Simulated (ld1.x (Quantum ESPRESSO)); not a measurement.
# Pseudopotential generation for niobium: TM, PBE, fully relativistic.

```json
{
 "Element": "Nb (Z = 41)",
 "Generator": "ld1.x (Quantum ESPRESSO) 7.5",
 "Type": "norm-conserving Troullier–Martins (Kleinman–Bylander form)",
 "Functional": "PBE",
 "Relativity": "fully relativistic",
 "Frozen core": "[Ar] 3d10",
 "Valence charge": "13",
 "Reference configuration": "4s2 4p6 4d5 5s0 5p0",
 "Partial waves": "4s (bound): rc 1.35 bohr; 4d (bound): rc 1.75 bohr; 4p (bound): rc 1.15 bohr",
 "Local potential": "the p channel",
 "Core correction": "a·sin(br)/r model core inside 0.85 bohr"
}
```

Open shells are filled in proportion to 2j + 1 (rel_dist='average').

(1) Tests: 4s2 4p6 4d4 5s1 5p0; 4s2 4p6 4d4 5s0 5p0; 4s2 4p6 4d3 5s0 5p0; 4s2 4p6 4d3 5s2 5p0; 4s1 4p6 4d4 5s1 5p0; 4s2 4p6 4d4 5s0 5p1; 4s2 4p6 4d4 5s0.5 5p0. Which has the largest error in its energy relative to the reference configuration, and how large is it?

A Bessel basis up to 400 Ry misses an occupied level by 1.14 Ry, so cutoffs and ghosts were not judged. The potential misses its own reference levels by up to 1.4 eV, so it is not fit for use.

Results:

(1) 4s2 4p6 4d3 5s2 5p0, with +80 meV (all-electron minus pseudo) on -1.79 eV.

The run behind this took 3 s of wall time on one thread (processor not recorded).
